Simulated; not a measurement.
All-electron atom: Co2+ in [Ar] 3d7. Calculated with a radial shooting solver on a logarithmic mesh with Libxc functionals: non-relativistic Kohn-Sham, LDA (Slater exchange, Perdew-Wang correlation), spin-unpolarised, spherical densities, point nucleus.

Unscreened Slater integrals over Kohn-Sham orbitals (cm^-1).

integral,value
"F0(3d,3d)",201440
"F2(3d,3d)",91742
"F4(3d,3d)",56789
"F0(3d,3p)",219140
"F2(3d,3p)",102340
"G1(3d,3p)",126780
"G3(3d,3p)",76489
"F0(3d,3s)",223240
"G2(3d,3s)",95611
"F0(3d,2p)",285210
"F2(3d,2p)",53619
"G1(3d,2p)",39699
"G3(3d,2p)",22555
"F0(3p,3p)",241750
"F2(3p,3p)",120530
"F0(3p,3s)",246590
"G1(3p,3s)",163050
"F0(3p,2p)",329500
"F2(3p,2p)",65270
"G0(3p,2p)",25214
"G2(3p,2p)",26497
"F0(3s,3s)",251880
"F0(3s,2p)",336090
"G1(3s,2p)",27375
"F0(2p,2p)",885070
"F2(2p,2p)",417520

Derived for the open shells (J is the average intra-shell exchange parameter used in DFT+U). 3d: Racah B = F2/49 - 5 F4/441 = 1228 cm^-1, C = 35 F4/441 = 4507 cm^-1, C/B = 3.67, F4/F2 = 0.619, J = (F2 + F4)/14 = 10610 cm^-1.

The run behind this took 0.1 s on one thread (processor not recorded).
